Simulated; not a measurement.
Fm+, 99 electrons, occupied as [Rn] 5f12 7s1.

All-electron calculation, Dirac Kohn-Sham, PBE, spin-unpolarised, spherical densities, finite nucleus; open shells fill j = l - 1/2 first; Fermi nuclear charge, rms radius 5.89 fm (estimated from 0.836 A^(1/3) + 0.57 fm). Program: a radial shooting solver on a logarithmic mesh with Libxc functionals.

Energy parts (eV):
| part | energy |
|---|---|
| total | -949159.55 |
| kinetic | 1221540.07 |
| electron-nucleus | -2504743.65 |
| Hartree | 349303.21 |
| exchange-correlation | -15259.18 |

Orbitals (lengths in bohr, moments of r in powers of bohr; <r^-3> diverges for s and p1/2):
1s1/2: occ. 2; eigenvalue (eV) -142143.4; <r> 0.01201
2s1/2: occ. 2; eigenvalue (eV) -27432.05; <r> 0.04948
2p1/2: occ. 2; eigenvalue (eV) -26572.13; <r> 0.03950
2p3/2: occ. 4; eigenvalue (eV) -20725.95; <r^-3> 48060; <r> 0.05089
3s1/2: occ. 2; eigenvalue (eV) -7107.177; <r> 0.1294
3p1/2: occ. 2; eigenvalue (eV) -6704.162; <r> 0.1208
3p3/2: occ. 4; eigenvalue (eV) -5327.997; <r^-3> 12370; <r> 0.1412
3d3/2: occ. 4; eigenvalue (eV) -4692.516; <r^-3> 2221; <r> 0.1211
3d5/2: occ. 6; eigenvalue (eV) -4428.071; <r^-3> 1620; <r> 0.1270
4s1/2: occ. 2; eigenvalue (eV) -1898.454; <r> 0.2792
4p1/2: occ. 2; eigenvalue (eV) -1710.105; <r> 0.2760
4p3/2: occ. 4; eigenvalue (eV) -1336.549; <r^-3> 3419; <r> 0.3147
4d3/2: occ. 4; eigenvalue (eV) -1038.828; <r^-3> 586.6; <r> 0.3084
4d5/2: occ. 6; eigenvalue (eV) -972.4976; <r^-3> 414.9; <r> 0.3195
4f5/2: occ. 6; eigenvalue (eV) -580.1792; <r^-3> 107.6; <r> 0.3022
4f7/2: occ. 8; eigenvalue (eV) -561.7575; <r^-3> 99.50; <r> 0.3075
5s1/2: occ. 2; eigenvalue (eV) -439.9049; <r> 0.5677
5p1/2: occ. 2; eigenvalue (eV) -361.9269; <r> 0.5844
5p3/2: occ. 4; eigenvalue (eV) -265.2763; <r^-3> 878.6; <r> 0.6659
5d3/2: occ. 4; eigenvalue (eV) -151.0410; <r^-3> 129.2; <r> 0.7283
5d5/2: occ. 6; eigenvalue (eV) -136.7554; <r^-3> 89.48; <r> 0.7562
6s1/2: occ. 2; eigenvalue (eV) -66.1982; <r> 1.257
6p1/2: occ. 2; eigenvalue (eV) -43.1040; <r> 1.403
6p3/2: occ. 4; eigenvalue (eV) -28.4995; <r^-3> 120.9; <r> 1.690
5f5/2: occ. 6; eigenvalue (eV) -12.6509; <r^-3> 12.11; <r> 1.100
5f7/2: occ. 6; eigenvalue (eV) -10.6952; <r^-3> 10.72; <r> 1.146
7s1/2: occ. 1; eigenvalue (eV) -9.5564; <r> 3.503

The highest occupied level is 7s1/2 at -9.556 eV. The density falls to 0.001 e/bohr^3 at r = 4.36 bohr. The electron density at the nucleus is 1.218e+07 e/bohr^3.

The calculation behind this needed 0.19 s on one thread of Arm Neoverse V2. The host was shared with other jobs.
